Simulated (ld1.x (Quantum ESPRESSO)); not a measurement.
## Ni TM: all-electron and pseudo phase curves

ld1.x (Quantum ESPRESSO) 7.5 input, shortened:

```
&input
   title='Ni', zed=28., rel=1, dft='PBE', iswitch=3,
   config='[Ar] 3d8 4s1.5 4p0.5'
 /
 &inputp
   pseudotype=2, tm=.true., lloc=0,
   nlcc=.false.
 /
3
3P  2  1   6.00   0.00  0.70  0.70  0.0
3D  3  2   8.00   0.00  0.80  0.80  0.0
3S  1  0   2.00   0.00  0.75  0.75  0.0
 &test
   configts(1)='3s2 3p6 3d8 4s1.5 4p0.5'
 /
```

Occupied shells without a wave of their own: 4p, 4s. They enter only through the test configuration that unscreens the potential.

The phase is arctan(r·u′/u) with u = r·R(r), unwrapped; energies in Ry, scanned from -10 to 5 Ry. A pole is an energy at which the radial function vanishes at the test radius. The pseudo phase is shifted by a multiple of π to meet the all-electron one at the reference energy, and phase errors are pseudo minus all-electron; the curves can meet again beyond the range given. Levels narrower than the energy grid can be missing from the lists of poles.

```json
{"channel": "s", "radius (bohr)": "0.90", "reference energy (Ry)": "-8.24", "poles, all-electron": "0.38", "poles, pseudo": "0.18", "unbroken range about the reference energy with phases within 0.05 rad": "the whole range", "phase error 1 Ry above the reference energy (rad)": "-0.000"}
{"channel": "p", "radius (bohr)": "0.90", "reference energy (Ry)": "-5.32", "poles, all-electron": "3.22", "poles, pseudo": "3.11", "unbroken range about the reference energy with phases within 0.05 rad": "the whole range", "phase error 1 Ry above the reference energy (rad)": "-0.000"}
{"channel": "d", "radius (bohr)": "0.90", "reference energy (Ry)": "-0.73", "poles, all-electron": "none", "poles, pseudo": "none", "unbroken range about the reference energy with phases within 0.05 rad": "the whole range", "phase error 1 Ry above the reference energy (rad)": "+0.001"}
```

Phases in the s channel:

```csv
E (Ry),all-electron,pseudo
-10.00,-0.434,-0.436
-9.76,-0.527,-0.528
-9.52,-0.614,-0.615
-9.28,-0.694,-0.695
-9.04,-0.768,-0.768
-8.80,-0.835,-0.835
-8.56,-0.896,-0.896
-8.32,-0.951,-0.951
-8.08,-1.001,-1.002
-7.84,-1.047,-1.047
-7.60,-1.088,-1.088
-7.36,-1.125,-1.125
-7.12,-1.159,-1.160
-6.88,-1.190,-1.191
-6.64,-1.219,-1.219
-6.40,-1.245,-1.245
-6.16,-1.269,-1.270
-5.92,-1.291,-1.292
-5.68,-1.311,-1.312
-5.44,-1.330,-1.331
-5.20,-1.348,-1.349
-4.96,-1.365,-1.366
-4.72,-1.380,-1.381
-4.48,-1.394,-1.396
-4.24,-1.408,-1.410
-4.00,-1.421,-1.423
-3.76,-1.433,-1.435
-3.52,-1.444,-1.446
-3.28,-1.455,-1.457
-3.04,-1.465,-1.468
-2.80,-1.475,-1.477
-2.56,-1.484,-1.487
-2.32,-1.493,-1.496
-2.08,-1.501,-1.504
-1.84,-1.509,-1.513
-1.60,-1.517,-1.520
-1.36,-1.524,-1.528
-1.12,-1.532,-1.535
-0.88,-1.538,-1.542
-0.64,-1.545,-1.549
-0.40,-1.552,-1.556
-0.16,-1.558,-1.562
0.08,-1.564,-1.568
0.32,-1.569,-1.574
0.56,-1.575,-1.580
0.80,-1.581,-1.586
1.04,-1.586,-1.591
1.28,-1.591,-1.597
1.52,-1.596,-1.602
1.76,-1.601,-1.607
2.00,-1.606,-1.612
2.24,-1.611,-1.617
2.48,-1.615,-1.622
2.72,-1.620,-1.627
2.96,-1.624,-1.632
3.20,-1.629,-1.636
3.44,-1.633,-1.641
3.68,-1.637,-1.645
3.92,-1.641,-1.650
4.16,-1.645,-1.654
4.40,-1.649,-1.659
4.64,-1.653,-1.663
4.88,-1.657,-1.667
```

Cost: the calculation behind this needed 1.2 s of wall time on one thread (processor not recorded).
